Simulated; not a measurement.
`NB(O)[TeH]` + `C=NC` → `C=NC[TeH]` + `NBO`  (formal exchange of groups at a Te–B bond)

Isolated molecules relaxed with PBE0-D4/def2-TZVP; ΔE leaves out vibrations. CCSD(T)/CBS adds triple-zeta CCSD(T) − MP2 to the extrapolated MP2 energy (def2 sets, frozen cores). This one scheme is used for every species. Functionals use def2-TZVPP. def2 core potentials past Kr. For Te outer-core shells are correlated without core-valence functions, which leaves a few kJ/mol of doubt a bond. Each species was taken in one conformer, which may not be the lowest.

| level | ΔE (kJ/mol) |
| --- | --- |
| PBE-D4 | 53.6 |
| PBE0-D4 | 61.3 |
| PBE | 54.6 |
| MP2/def2-QZVPP | 59.6 |

Q: What does CCSD(T)/CBS give? (An estimate is asked.)

A: the program gave: +59.9 kJ/mol. The listed levels differ from it by -6.3, 1.4, -5.3, -0.3 kJ/mol.

Largest T1 diagnostic among the species: 0.012.

From PBE to PBE0 (25 % exact exchange), in def2-TZVPP and without D4, ΔE moves by +7.6 kJ/mol. In def2-TZVPP, CCSD(T) changes the Hartree–Fock value by −12.6 kJ/mol (the triples alone add −3.2 kJ/mol) and MP2 changes it by −13.4 kJ/mol.

CCSD(T)/CBS has its own doubt, a few kJ/mol and more with outer-core shells, so smaller differences from it don't rank the levels.

Wall-clock times of runs on species here (7 to 9 atoms): PBE-D4/def2-TZVPP single point (4 runs), 1.5 to 2.5 s each; CCSD(T)/def2-TZVPP single point (4 runs), 18 s to 2.1 min each. They ran on 2 to 4 threads of AMD EPYC 7R43 or Arm Neoverse V1 (where recorded). Some hosts were shared, so the times are rough. The program was a development build.
